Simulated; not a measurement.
# Molecular dynamics of AlSi$_{20}$H$_{8}$Cl$_{3}$

input.yaml

```yaml
accuracy: low
crystal:
  lattice:
    - [7.67918, 0.0, 0.0]
    - [0.0, 7.67918, 0.0]
    - [0.0, 0.0, 17.2555]
  atoms:
    - { symbol: H, position: [0.409392, 0.0, 0.0579525] }
    - { symbol: H, position: [0.090608, 0.0, 0.0579525] }
    - { symbol: H, position: [0.909392, 0.0, 0.0579525] }
    - { symbol: H, position: [0.590608, 0.0, 0.0579525] }
    - { symbol: H, position: [0.409392, 0.5, 0.0579525] }
    - { symbol: H, position: [0.090608, 0.5, 0.0579525] }
    - { symbol: H, position: [0.909392, 0.5, 0.0579525] }
    - { symbol: H, position: [0.590608, 0.5, 0.0579525] }
    - { symbol: Si, position: [0.25, 0.0, 0.1081105] }
    - { symbol: Si, position: [0.75, 0.0, 0.1081105] }
    - { symbol: Si, position: [0.25, 0.5, 0.1081105] }
    - { symbol: Si, position: [0.75, 0.5, 0.1081105] }
    - { symbol: Si, position: [0.25012472, 0.24938885, 0.18257207] }
    - { symbol: Si, position: [0.74944921, 0.25052025, 0.18241305] }
    - { symbol: Si, position: [0.2501891, 0.74930739, 0.18825467] }
    - { symbol: Si, position: [0.7500758, 0.75052671, 0.18823886] }
    - { symbol: Si, position: [-0.00102094, 0.24795571, 0.25571268] }
    - { symbol: Si, position: [0.50040733, 0.24945082, 0.25673827] }
    - { symbol: Si, position: [-0.00070463, 0.75057865, 0.26746004] }
    - { symbol: Si, position: [0.50091855, 0.75092864, 0.26781636] }
    - { symbol: Si, position: [0.010968, 0.00836917, 0.3391172] }
    - { symbol: Si, position: [0.49124265, 0.00872537, 0.33922371] }
    - { symbol: Si, position: [-0.01042324, 0.49166887, 0.33848407] }
    - { symbol: Si, position: [0.50564693, 0.49343753, 0.34058192] }
    - { symbol: Si, position: [0.2512235, 0.08511229, 0.41201995] }
    - { symbol: Si, position: [0.75141353, 0.09683559, 0.39835802] }
    - { symbol: Si, position: [0.24733709, 0.37077301, 0.37626983] }
    - { symbol: Si, position: [0.74860565, 0.40957415, 0.41167183] }
    - { symbol: Al, position: [0.79419514, 0.35750038, 0.5514425] }
    - { symbol: Cl, position: [0.61830981, 0.41466014, 0.64217675] }
    - { symbol: Cl, position: [0.7559219, 0.04858701, 0.52716544] }
    - { symbol: Cl, position: [1.06361841, 0.39003313, 0.57591584] }
basis:
  ecutwfc: 420.0
kpoints:
  mp_grid: { grid: [1, 1, 1] }
hamiltonian:
  xc: pbe
  pseudopotentials: { kind: paw, paw: { folder: soft_1 } }
scf:
  occupations: { method: fermi_dirac, width: 0.05 }
  lower_state_search: "off"
  max_iter: 52
md:
  timestep: 0.75
  n_steps: 170
  ensemble: nvt_langevin
  temperature: 1400.0
  initial_velocities: maxwell_boltzmann
  seed: 331047
  friction: 1.0
  constraints: [{ sites: [0, 1, 2, 3, 4, 5, 6, 7, 8, 9, 10, 11] }]
```

Launched with:

```bash
$ dft run input.yaml --threads 1 --pin off --max-ram 3072MiB --backend cpu --events-out ev --progress --plain --runs-dir out
```

It starts from a relaxed structure.

Output, in part (step lines):

```
md step     0: t =     0.00 fs  T =  1400.0 K  F+E_penalty+E_count = -16612.55867459 eV  E_kin = 3.619280 eV  (11 SCF iters)
md step     1: t =     0.75 fs  T =  1310.7 K  F+E_penalty+E_count = -16612.55236768 eV  E_kin = 3.388388 eV  (8 SCF iters)
md step     2: t =     1.50 fs  T =  1773.1 K  F+E_penalty+E_count = -16612.53545206 eV  E_kin = 4.583830 eV  (8 SCF iters)
md step     3: t =     2.25 fs  T =  1404.0 K  F+E_penalty+E_count = -16612.51502894 eV  E_kin = 3.629557 eV  (8 SCF iters)
md step     4: t =     3.00 fs  T =  1616.5 K  F+E_penalty+E_count = -16612.49161863 eV  E_kin = 4.178989 eV  (8 SCF iters)
md step     5: t =     3.75 fs  T =  1467.1 K  F+E_penalty+E_count = -16612.45713218 eV  E_kin = 3.792875 eV  (7 SCF iters)
md step     6: t =     4.50 fs  T =  2050.6 K  F+E_penalty+E_count = -16612.42352670 eV  E_kin = 5.301265 eV  (7 SCF iters)
md step     7: t =     5.25 fs  T =  1512.2 K  F+E_penalty+E_count = -16612.40691398 eV  E_kin = 3.909334 eV  (6 SCF iters)
[... lines left out ...]
```

The steps, from the saved trajectory:

```
time (fs)  T (K)  potential energy less start (eV)
        0   1400                             0.000
     3.75   1467                             0.102
      7.5   1360                             0.219
    11.25   1006                             0.270
       15   1383                             0.307
    18.75   1243                             0.353
     22.5   1337                             0.444
    26.25   1427                             0.490
       30   1826                             0.580
    33.75   1539                             0.572
     37.5   1802                             0.600
    41.25   1530                             0.709
       45   1340                             0.694
    48.75   1286                             0.741
     52.5   1760                             0.809
    56.25   1277                             0.785
       60   1228                             0.888
    63.75   1749                             1.077
     67.5   1176                             1.063
    71.25   1314                             1.217
       75   1154                             1.410
    78.75   1391                             1.480
     82.5   1882                             1.568
    86.25   1060                             1.583
       90   1283                             1.535
    93.75   1331                             1.503
     97.5   1631                             1.445
   101.25   1279                             1.490
      105   1302                             1.479
   108.75   1638                             1.539
    112.5   1165                             1.692
   116.25   1384                             1.635
      120   1264                             1.511
   123.75   1358                             1.640
    127.5   1167                             1.720
```

The run went to its last step. A run of 0.13 ps of so small a system gives no equilibrium averages. The friction is so strong that the motion is overdamped, so the time scale means little. Limits of this set-up: coarse k mesh, slab without dipole correction, no dispersion correction for a molecule that may bind weakly, low accuracy level.

Mean squared displacements from the first frame to the last: H 0.00 Å², Si 0.01 Å², Al 0.01 Å², Cl 0.05 Å².

Last frame:

```xyz
32
Lattice="7.6792 0.0000 0.0000 0.0000 7.6792 0.0000 0.0000 0.0000 17.2555" Properties=species:S:1:pos:R:3
H 3.144 0.000 1.000
H 0.696 0.000 1.000
H 6.983 0.000 1.000
H 4.535 0.000 1.000
H 3.144 3.840 1.000
H 0.696 3.840 1.000
H 6.983 3.840 1.000
H 4.535 3.840 1.000
Si 1.920 0.000 1.865
Si 5.759 0.000 1.865
Si 1.920 3.840 1.865
Si 5.759 3.840 1.865
Si 1.856 1.859 3.131
Si 5.742 2.010 3.175
Si 1.945 5.734 3.291
Si 5.769 5.702 3.253
Si -0.033 1.998 4.312
Si 3.877 2.009 4.410
Si 0.005 5.854 4.648
Si 3.842 5.804 4.718
Si 0.111 0.155 5.979
Si 3.846 0.114 5.780
Si -0.135 3.852 5.886
Si 3.840 3.929 5.860
Si 2.091 0.750 7.214
Si 5.828 0.771 7.018
Si 1.832 2.777 6.629
Si 5.796 3.122 7.018
Al 6.020 2.811 9.490
Cl 4.838 3.303 10.903
Cl 5.892 0.407 9.317
Cl 8.274 2.830 9.958
```

Run time: 17 min on 1 thread of Arm Neoverse V1, with other jobs on the host, peak memory 0.76 GiB.
